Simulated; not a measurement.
Neutral francium inside a hard spherical wall (all orbitals vanish at R), configuration held at [Rn] 7s1 and not refilled when levels cross. Method: scalar-relativistic Kohn-Sham, LDA (Slater exchange, Perdew-Wang correlation), spin-polarised, spherical densities, point nucleus; open shells are filled with parallel spins first (spin-orbit coupling, left out, can overturn this in heavy ions); computed with a radial shooting solver on a logarithmic mesh with Libxc functionals. Eigenvalues in eV for spin up, with the zero of energy where the potential of the charges vanishes at infinity; a dash marks a level that is unbound or too diffuse for the functional's potential to be trusted. A positive occupied level is held by the wall or, in an anion where self-interaction has pushed it up, behind a barrier. The pressure on the wall is -dE/dV.

[
 {"R (bohr)": "free", "E (hartree)": "-24246.0993", "kinetic (hartree)": "27931.053", "e(5d)": "-57.666", "e(6s)": "-28.671", "e(6p)": "-12.340", "e(7s)": "-2.497", "e(7p, empty)": "-0.741", "e(6d, empty)": "-0.426", "pressure (GPa)": "0"},
 {"R (bohr)": "20", "E (hartree)": "-24246.0993", "kinetic (hartree)": "27931.053", "e(5d)": "-57.665", "e(6s)": "-28.670", "e(6p)": "-12.339", "e(7s)": "-2.496", "e(7p, empty)": "-0.735", "e(6d, empty)": "-0.422", "pressure (GPa)": "< 0.0001"},
 {"R (bohr)": "15", "E (hartree)": "-24246.0991", "kinetic (hartree)": "27931.054", "e(5d)": "-57.650", "e(6s)": "-28.655", "e(6p)": "-12.325", "e(7s)": "-2.485", "e(7p, empty)": "-0.661", "e(6d, empty)": "-0.380", "pressure (GPa)": "0.00106"},
 {"R (bohr)": "12", "E (hartree)": "-24246.0979", "kinetic (hartree)": "27931.065", "e(5d)": "-57.561", "e(6s)": "-28.568", "e(6p)": "-12.241", "e(7s)": "-2.405", "e(7p, empty)": "-0.389", "e(6d, empty)": "-0.231", "pressure (GPa)": "0.0166"},
 {"R (bohr)": "10", "E (hartree)": "-24246.0933", "kinetic (hartree)": "27931.094", "e(5d)": "-57.359", "e(6s)": "-28.371", "e(6p)": "-12.055", "e(7s)": "-2.175", "e(7p, empty)": "0.205", "e(6d, empty)": "0.074", "pressure (GPa)": "0.103"},
 {"R (bohr)": "8", "E (hartree)": "-24246.0732", "kinetic (hartree)": "27931.194", "e(5d)": "-56.877", "e(6s)": "-27.909", "e(6p)": "-11.630", "e(7s)": "-1.390", "e(7p, empty)": "1.882", "e(6d, empty)": "0.845", "pressure (GPa)": "0.711"},
 {"R (bohr)": "4", "E (hartree)": "-24244.9787", "kinetic (hartree)": "27936.041", "e(5d)": "-48.214", "e(6s)": "-20.716", "e(6p)": "-4.196", "e(7s)": "21.392", "e(7p, empty)": "35.308", "e(6d, empty)": "14.538", "pressure (GPa)": "214"},
 {"R (bohr)": "2", "E (hartree)": "-24214.7628", "kinetic (hartree)": "28043.744", "e(5d)": "13.852", "e(6s)": "62.299", "e(6p)": "102.46", "e(7s)": "284.07", "e(7p, empty)": "337.40", "e(6d, empty)": "162.85", "pressure (GPa)": "40800"},
 {"R (bohr)": "1.5", "E (hartree)": "-24138.0708", "kinetic (hartree)": "28283.340", "e(5d)": "104.53", "e(6s)": "242.23", "e(6p)": "315.41", "e(7s)": "704.62", "e(7p, empty)": "791.39", "e(6d, empty)": "409.19", "pressure (GPa)": "310000"}
]

Run times: 9 timed runs behind this took 0.33 to 0.38 s of wall time each (median 0.35 s), on one thread (processor not recorded).
